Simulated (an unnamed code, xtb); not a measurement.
**C4H7ClO2Si: which of two isomers lies lower**

Structure a is `C=C[C@@H]1CO[Si@H](Cl)O1`, a singlet and structure b is `O[Si]1(O)C=CC[C@@H]1Cl`, a singlet. Both are isolated molecules in the gas phase, relaxed with PBE-D3(BJ)/def2-SVP; the shapes shown needn't be the lowest conformers.

a (Å):

```csv
atom,x (Å),y (Å),z (Å)
C,-0.0508,-2.8295,0.1995
C,-1.3121,-2.5535,0.5638
C,-1.8007,-1.2165,1.0625
C,-2.9505,-0.6260,0.1815
Cl,0.5991,0.3286,-1.7052
O,-2.3648,0.2093,-0.8206
O,-0.7577,-0.2299,1.0936
Si,-0.8559,0.7241,-0.2906
H,0.7317,-2.0571,0.2438
H,0.2333,-3.8311,-0.1567
H,-2.0879,-3.3399,0.5246
H,-2.1773,-1.3389,2.1037
H,-3.6459,-0.0250,0.8102
H,-3.5341,-1.4306,-0.3117
H,-0.7508,2.1705,0.0407
```

b (Å):

```xyz
15

C    -0.5058   -2.2737    0.8121
C     0.0921   -1.1106    1.1613
C    -0.4646    0.2059    0.6516
C    -1.8583   -0.0080    0.0373
Cl   -3.1683    0.4050    1.2589
O    -1.6533   -2.3982   -1.8426
O    -3.4896   -2.4940    0.1185
Si   -1.9701   -1.9089   -0.2736
H    -2.4579   -2.5217   -2.3771
H    -3.9391   -1.8758    0.7310
H    -0.1067   -3.2454    1.1398
H     1.0057   -1.0729    1.7828
H    -0.4880    0.9765    1.4512
H     0.2211    0.6099   -0.1285
H    -2.0498    0.6504   -0.8297
```

Quicker runs give these differences E(b) − E(a): GFN2-xTB +1.412 eV; HF/STO-3G +1.061 eV (at GFN2-xTB geometries); r2SCAN-D4/def2-SVP +0.043 eV (at GFN2-xTB geometries).

**Question.** Estimate E(b) − E(a) at the level CCSD(T)/def2-SVP + ΔMP2/def2-TZVPP.

**Answer.** Not settled: CCSD(T)/def2-SVP + ΔMP2/def2-TZVPP gives E(b) − E(a) = −0.078 eV, but this leans on the basis-set step: CCSD(T) alone gives +0.188 eV.

The same difference at several levels:

```
                             level             geometry  E(b) − E(a) (eV)  departure from the last row (eV)  job, with rough time for the two
                          GFN2-xTB             GFN2-xTB              +1.412                            +1.490                      optimisation
                         HF/STO-3G             GFN2-xTB              +1.061                            +1.139               single point, 0.5 s
                r2SCAN-D4/def2-SVP             GFN2-xTB              +0.043                            +0.121               single point, 5.4 s
               PBE-D3(BJ)/def2-SVP  PBE-D3(BJ)/def2-SVP              +0.080                            +0.158                optimisation, 58 s
                       HF/def2-SVP  PBE-D3(BJ)/def2-SVP              +0.334                            +0.412           part of the CCSD(T) run
                      MP2/def2-SVP  PBE-D3(BJ)/def2-SVP              +0.055                            +0.133           part of the CCSD(T) run
                  CCSD(T)/def2-SVP  PBE-D3(BJ)/def2-SVP              +0.188                            +0.266                      single point
CCSD(T)/def2-SVP + ΔMP2/def2-TZVPP  PBE-D3(BJ)/def2-SVP              −0.078                                                 single point, 2 min
```

As drawn, b has 2 C–Si, 1 C–Cl, 2 O–H in place of 2 C–O, 1 Cl–Si, 1 C–H, 1 Si–H.

GFN2-xTB, HF/STO-3G, r2SCAN-D4/def2-SVP, PBE-D3(BJ)/def2-SVP, HF/def2-SVP, MP2/def2-SVP, CCSD(T)/def2-SVP put the two in the other order. The largest departure from CCSD(T)/def2-SVP + ΔMP2/def2-TZVPP is that of GFN2-xTB, 1.490 eV. The last row adds to CCSD(T) the change of the MP2 difference between the two basis sets, here −0.266 eV, a large step that makes the value less sure.

With thermal terms from frequencies at re-optimised GFN2-xTB minima (ideal gas, soft modes damped towards free rotors, one conformer each, 298.15 K, 1 atm): the zero-point term adds −0.021 eV; ΔH is −0.074 and ΔG −0.115 eV.

The correlated steps freeze 16 core orbitals. Codes used: unnamed code, xtb 6.7.1; the last row on 4 threads of Arm Neoverse V1 on a shared host.
